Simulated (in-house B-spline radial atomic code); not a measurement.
**Ionising the astatine ion At³⁺ with different functionals**

Computed with a B-spline radial code for spherical atoms: four-component Dirac-Coulomb Hamiltonian, Fermi nucleus of rms radius 5.53912 fm, spin-restricted, spherical fractional occupations for the functionals, and exact exchange of hybrids averaged over the configuration. The ionisation energy is the difference of two self-consistent energies, [Xe] 4f14 5d10 6s2 6p2 → [Xe] 4f14 5d10 6s2 6p1, without Breit or QED terms; ε is the level of the shell that loses the electron (mean over j). The electron is taken from both j subshells in proportion to 2j + 1, so the result is a j average, not the step between ground levels.

```json
{"method": "BHandHLYP", "rung": "global hybrid", "ΔSCF (eV)": "?", "-ε(6p) (eV)": "?"}
{"method": "CAM-B3LYP", "rung": "range-separated hybrid", "ΔSCF (eV)": "37.71", "-ε(6p) (eV)": "35.49"}
{"method": "LC-wPBE", "rung": "range-separated hybrid", "ΔSCF (eV)": "?", "-ε(6p) (eV)": "?"}
{"method": "wB97X", "rung": "range-separated hybrid", "ΔSCF (eV)": "37.50", "-ε(6p) (eV)": "36.39"}
```

(1) What does LC-wPBE give?

(2) What does BHandHLYP give?

(3) Among the functionals, which spreads more, the ΔSCF values or the orbital energies?

(4) How do they compare with the NIST value?

Answers

(1) ΔSCF 37.57 eV, and -ε(6p) = 36.79 eV.

(2) ΔSCF 37.53 eV, and -ε(6p) = 35.22 eV.

(3) The orbital energies: ΔSCF values span about 0.21 eV and the orbital energies 1.57 eV; here energy differences depend much less on the functional than eigenvalues do.

(4) NIST lists 39.650 eV (semi-empirical, ground level to ground level). Errors run from -2.15 to -1.94 eV. The correlated functionals all miss on the same side by more than they spread, so the cause is common to them (Breit-QED terms, spin polarisation, the choice among j levels, multiplet and fine-structure energies, or a listed next ion that isn't the cheapest removal here) and closeness doesn't rank the functionals.

Run times: 4 timed runs behind this took 5 to 26 s of wall time each, on one thread (processor not recorded).
